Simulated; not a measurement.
# Molecular dynamics of ClF2H6NOSi

input.yaml

```yaml
crystal:
  periodic: [false, false, false]
  atoms:
    - { symbol: Si, position_ang: [-0.948348, 0.74907, -0.812688] }
    - { symbol: Cl, position_ang: [2.050187, 0.575424, -0.818504] }
    - { symbol: F, position_ang: [-0.804682, 0.793579, -2.393829] }
    - { symbol: F, position_ang: [-2.530491, 0.763495, -0.522506] }
    - { symbol: H, position_ang: [-0.402811, 1.898785, -0.090722] }
    - { symbol: H, position_ang: [0.323697, -0.71766, 0.985328] }
    - { symbol: "N", position_ang: [-0.53688, -0.8538, -0.148249] }
    - { symbol: H, position_ang: [1.792625, -0.065526, 0.7439] }
    - { symbol: O, position_ang: [1.249395, -0.536417, 1.58882] }
    - { symbol: H, position_ang: [-1.37236, -1.417568, 0.004991] }
    - { symbol: H, position_ang: [0.09385, -1.353034, -0.777508] }
    - { symbol: H, position_ang: [1.085821, 0.163751, 2.240967] }
basis:
  gaussian: { orbitals: "6-31G*" }
hamiltonian:
  xc: pbe0
md:
  timestep: 0.5
  n_steps: 200
  ensemble: nve
  temperature: 300.0
  initial_velocities: maxwell_boltzmann
  seed: 8301
```

Command:

```bash
$ dft run input.yaml --threads 2 --pin off --max-ram 3072MiB --backend cpu --events-out ev --progress --plain --runs-dir out
```

It starts at the highest image of a converged band, a first-order saddle point between two minima.

Output, in part (one step line in 7, the closing report, with atoms numbered from 0):

```
md step     0: t =     0.00 fs  T =   300.0 K  F+E_penalty+E_count = -29455.33286624 eV  E_kin = 0.387780 eV  conserved = -29454.94508625 eV  (25 SCF iters)
md step     7: t =     3.50 fs  T =   209.7 K  F+E_penalty+E_count = -29455.21521201 eV  E_kin = 0.271099 eV  conserved = -29454.94411314 eV  (24 SCF iters)
md step    14: t =     7.00 fs  T =   198.8 K  F+E_penalty+E_count = -29455.20132607 eV  E_kin = 0.257023 eV  conserved = -29454.94430308 eV  (24 SCF iters)
md step    21: t =    10.50 fs  T =   199.6 K  F+E_penalty+E_count = -29455.20215328 eV  E_kin = 0.257983 eV  conserved = -29454.94417048 eV  (23 SCF iters)
md step    28: t =    14.00 fs  T =   231.1 K  F+E_penalty+E_count = -29455.24345252 eV  E_kin = 0.298745 eV  conserved = -29454.94470764 eV  (31 SCF iters)
md step    35: t =    17.50 fs  T =   225.8 K  F+E_penalty+E_count = -29455.23616737 eV  E_kin = 0.291930 eV  conserved = -29454.94423708 eV  (30 SCF iters)
md step    42: t =    21.00 fs  T =   314.2 K  F+E_penalty+E_count = -29455.35107588 eV  E_kin = 0.406179 eV  conserved = -29454.94489652 eV  (30 SCF iters)
md step    49: t =    24.50 fs  T =   234.9 K  F+E_penalty+E_count = -29455.24769573 eV  E_kin = 0.303619 eV  conserved = -29454.94407679 eV  (30 SCF iters)
md step    56: t =    28.00 fs  T =   343.7 K  F+E_penalty+E_count = -29455.38969807 eV  E_kin = 0.444218 eV  conserved = -29454.94547973 eV  (29 SCF iters)
md step    63: t =    31.50 fs  T =   346.3 K  F+E_penalty+E_count = -29455.39203795 eV  E_kin = 0.447588 eV  conserved = -29454.94444968 eV  (30 SCF iters)
md step    70: t =    35.00 fs  T =   406.5 K  F+E_penalty+E_count = -29455.47006201 eV  E_kin = 0.525390 eV  conserved = -29454.94467165 eV  (29 SCF iters)
md step    77: t =    38.50 fs  T =   383.7 K  F+E_penalty+E_count = -29455.44078270 eV  E_kin = 0.496016 eV  conserved = -29454.94476640 eV  (29 SCF iters)
md step    84: t =    42.00 fs  T =   511.0 K  F+E_penalty+E_count = -29455.60678068 eV  E_kin = 0.660501 eV  conserved = -29454.94627924 eV  (29 SCF iters)
md step    91: t =    45.50 fs  T =   459.9 K  F+E_penalty+E_count = -29455.53844895 eV  E_kin = 0.594426 eV  conserved = -29454.94402287 eV  (30 SCF iters)
md step    98: t =    49.00 fs  T =   584.6 K  F+E_penalty+E_count = -29455.70135446 eV  E_kin = 0.755603 eV  conserved = -29454.94575106 eV  (29 SCF iters)
md step   105: t =    52.50 fs  T =   519.8 K  F+E_penalty+E_count = -29455.61616062 eV  E_kin = 0.671867 eV  conserved = -29454.94429385 eV  (29 SCF iters)
md step   112: t =    56.00 fs  T =   530.8 K  F+E_penalty+E_count = -29455.63100574 eV  E_kin = 0.686138 eV  conserved = -29454.94486763 eV  (30 SCF iters)
md step   119: t =    59.50 fs  T =   536.5 K  F+E_penalty+E_count = -29455.63908991 eV  E_kin = 0.693496 eV  conserved = -29454.94559434 eV  (29 SCF iters)
md step   126: t =    63.00 fs  T =   443.7 K  F+E_penalty+E_count = -29455.51710845 eV  E_kin = 0.573496 eV  conserved = -29454.94361280 eV  (24 SCF iters)
md step   133: t =    66.50 fs  T =   374.1 K  F+E_penalty+E_count = -29455.42744083 eV  E_kin = 0.483533 eV  conserved = -29454.94390786 eV  (29 SCF iters)
md step   140: t =    70.00 fs  T =   410.2 K  F+E_penalty+E_count = -29455.47674268 eV  E_kin = 0.530204 eV  conserved = -29454.94653862 eV  (29 SCF iters)
md step   147: t =    73.50 fs  T =   274.5 K  F+E_penalty+E_count = -29455.29959615 eV  E_kin = 0.354804 eV  conserved = -29454.94479165 eV  (29 SCF iters)
md step   154: t =    77.00 fs  T =   242.7 K  F+E_penalty+E_count = -29455.25793448 eV  E_kin = 0.313728 eV  conserved = -29454.94420637 eV  (29 SCF iters)
md step   161: t =    80.50 fs  T =   368.8 K  F+E_penalty+E_count = -29455.42210751 eV  E_kin = 0.476728 eV  conserved = -29454.94537977 eV  (29 SCF iters)
md step   168: t =    84.00 fs  T =   414.9 K  F+E_penalty+E_count = -29455.48058086 eV  E_kin = 0.536244 eV  conserved = -29454.94433685 eV  (29 SCF iters)
md step   175: t =    87.50 fs  T =   427.8 K  F+E_penalty+E_count = -29455.49731898 eV  E_kin = 0.553024 eV  conserved = -29454.94429470 eV  (29 SCF iters)
md step   182: t =    91.00 fs  T =   571.9 K  F+E_penalty+E_count = -29455.68590499 eV  E_kin = 0.739186 eV  conserved = -29454.94671939 eV  (29 SCF iters)
md step   189: t =    94.50 fs  T =   538.4 K  F+E_penalty+E_count = -29455.64092267 eV  E_kin = 0.695968 eV  conserved = -29454.94495491 eV  (30 SCF iters)
md step   196: t =    98.00 fs  T =   488.6 K  F+E_penalty+E_count = -29455.57548792 eV  E_kin = 0.631624 eV  conserved = -29454.94386419 eV  (30 SCF iters)
md step   200: t =   100.00 fs  T =   507.7 K  F+E_penalty+E_count = -29455.60112963 eV  E_kin = 0.656209 eV  conserved = -29454.94492040 eV  (28 SCF iters)
Total energy: -29455.60115688 eV, -1082.4733767916 hartree
Atom 0 at    -0.668548     0.857905    -0.893427 Å, force    -0.202244    -0.342857     0.377488 eV/Å
Atom 1 at     1.612689     0.676048    -1.025829 Å, force    -0.218384     0.042388     0.228049 eV/Å
Atom 2 at    -0.754575     0.796749    -2.499774 Å, force    -0.331693    -0.056218     0.304651 eV/Å
Atom 3 at    -2.308307     0.777804    -0.536860 Å, force     1.151825    -0.432564    -0.395424 eV/Å
Atom 4 at    -0.498952     2.096491    -0.115981 Å, force     0.183589     0.075201    -0.017352 eV/Å
Atom 5 at     0.144019    -0.990944     0.836290 Å, force    -1.081991     0.390610    -1.681815 eV/Å
Atom 6 at    -0.461656    -0.935437    -0.102056 Å, force     0.501644    -1.227497     1.031113 eV/Å
Atom 7 at     1.951065    -0.256462     1.689298 Å, force    -0.102171    -0.041462     0.092556 eV/Å
Atom 8 at     1.357029    -0.838033     2.197247 Å, force     0.097319    -0.425010    -1.009069 eV/Å
Atom 9 at    -1.364280    -1.404926     0.051156 Å, force    -0.054966     0.595571     0.373601 eV/Å
Atom 10 at    -0.003912    -1.612518    -0.741422 Å, force     0.250456     0.896102     0.153875 eV/Å
Atom 11 at     0.997553    -0.301825     2.897008 Å, force    -0.193384     0.525736     0.542326 eV/Å
Dipole moment:    -0.183787    -0.715243     0.970301 e Å
```

All steps were run. The conserved energy stayed within 0.19 meV per atom of its start (net change 0.014 meV per atom), so the integration is sound. The kinetic energy rose, since the run started high on the potential surface and went downhill. It ends in pieces (ClF2H4NSi + H2O), so much of that is their flight and rotation, not heat. A run of 0.1 ps of so small a system gives no equilibrium averages. The orbitals stay closed-shell, which can raise the energy where a bond breaks towards radicals; this wasn't checked here.

Between its relaxed ends the band would form Cl2–H8, H6–O9 and break Si1–Cl2, H6–N7, H8–O9. These pairs go: Cl2–H8 1.71 → 2.89 Å, H6–O9 1.12 → 1.83 Å, Si1–Cl2 3.00 → 2.29 Å, H6–N7 1.43 → 1.12 Å, H8–O9 1.11 → 0.97 Å. In the last frame they stand as before the step (other bonds may differ from the relaxed reactants and products). It ends as ClF2H4NSi + H2O. Pairs count as bonded within 1.25 times the sum of covalent radii (0.12 Å more for H–H).

Last frame:

```xyz
12
Properties=species:S:1:pos:R:3
Si -0.668 0.858 -0.893
Cl 1.613 0.676 -1.026
F -0.755 0.797 -2.500
F -2.308 0.778 -0.537
H -0.499 2.096 -0.116
H 0.144 -0.991 0.836
N -0.462 -0.935 -0.102
H 1.951 -0.257 1.689
O 1.357 -0.838 2.197
H -1.364 -1.405 0.051
H -0.004 -1.613 -0.741
H 0.998 -0.302 2.897
```

Run time: 9 min on 2 threads of AMD EPYC 7R13 Processor (Zen 3), on a shared host, peak memory 0.28 GiB.
